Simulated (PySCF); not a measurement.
These are PySCF with B3LYP-D3(BJ)/def2-SVP // PBE-D3(BJ)/def2-SVP values and carry that method's errors. All species are isolated molecules in the gas phase. B3LYP has the VWN-RPA correlation part, as in Gaussian. Delta-SCF ions had no search for a lower state. Excitations are Tamm–Dancoff values on a coarser integration grid. The basis has no diffuse functions, so Rydberg states are missing or too high.

Reference species: calicene `C1=CC(=C2C=C2)C=C1` (neutral, multiplicity 1).

The T1 excitation (TDA) comes out as 2.56 eV and the S1–T1 gap (TDA) comes out as 0.53 eV. The vertical ionisation energy (Delta-SCF) is 7.29 eV.

After one change: the T1 excitation (TDA) drops by 0.99 eV; the S1–T1 gap (TDA) rises by 0.16 eV; the vertical ionisation energy (Delta-SCF) falls by 0.25 eV.

### Question
What was changed between the two runs? The new species is one of these.
(A) azulene `c1ccc2cccc-2cc1`
(B) sesquifulvalene `C1=CC=CC(=C2C=CC=C2)C=C1`
(C) pentalene `C1=CC2=CC=CC2=C1`

### Answer
B, sesquifulvalene `C1=CC=CC(=C2C=CC=C2)C=C1`
